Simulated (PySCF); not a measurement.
# Substituent chemical shifts

Parent skeleton `[CH3:1][CH2:2][CH3:3]`; one hydrogen on atom 1 is replaced by X. Hydrogens on one atom are averaged.

- GIAO PBE0/pcSseg-1 shieldings
- GFN2-xTB structure
- run in PySCF 2.14
- isolated molecule, rapidly exchanging positions averaged, no relativistic terms, one conformer

Scale: TMS for 13C (186.93 ppm) and 1H (31.72 ppm) (reference shieldings calculated alike).

Parent (X = H): C1 18.8, C2 20.9, C3 18.8, H(C1) 1.00, H(C2) 1.38, H(C3) 1.00 ppm. Effects are Δδ = δ(X) − δ(H), positive for deshielding.

Known members:
```csv
X,C1,C2,C3,H(C1),H(C2),H(C3)
OiPr,+57.2,+7.4,-7.1,+2.44,+0.32,-0.06
SSiH3,+20.7,+5.7,-5.8,+1.64,+0.14,+0.21
N-pyrrolidinyl,+44.3,+7.2,-4.5,+1.34,+0.14,-0.03
COOCH3,+21.5,+3.6,-3.0,+1.32,+0.36,-0.08
```

Four more derivatives gave (Δδ, ppm):
| compound | C1 | C2 | C3 | H(C1) | H(C2) | H(C3) |
| --- | --- | --- | --- | --- | --- | --- |
| 1 | +15.4 | +5.5 | -2.1 | +1.24 | +0.28 | +0.12 |
| 2 | +52.6 | +9.7 | -7.6 | +2.65 | +0.38 | -0.10 |
| 3 | +41.0 | -2.3 | -2.1 | +2.06 | +0.70 | +0.32 |
| 4 | +43.3 | -2.8 | -3.1 | +1.53 | +0.71 | +0.37 |

Their substituents are CF=CF2, OSiH3, SO2CF3, SO2CH3. Which is which?

Results:

1: X = CF=CF2 (CCCC(F)=C(F)F); 2: X = OSiH3 (CCCO[SiH3]); 3: X = SO2CF3 (CCCS(=O)(=O)C(F)(F)F); 4: X = SO2CH3 (CCCS(C)(=O)=O).

Time and hardware: 9 timed runs behind this (PBE0/pcSseg-1 NMR shielding; inputs of 11 to 23 atoms) took 4.8 to 41 s of wall time each (median 35 s), on one thread of various Arm Neoverse and Intel Xeon processors (where recorded). Some hosts were shared with other jobs.
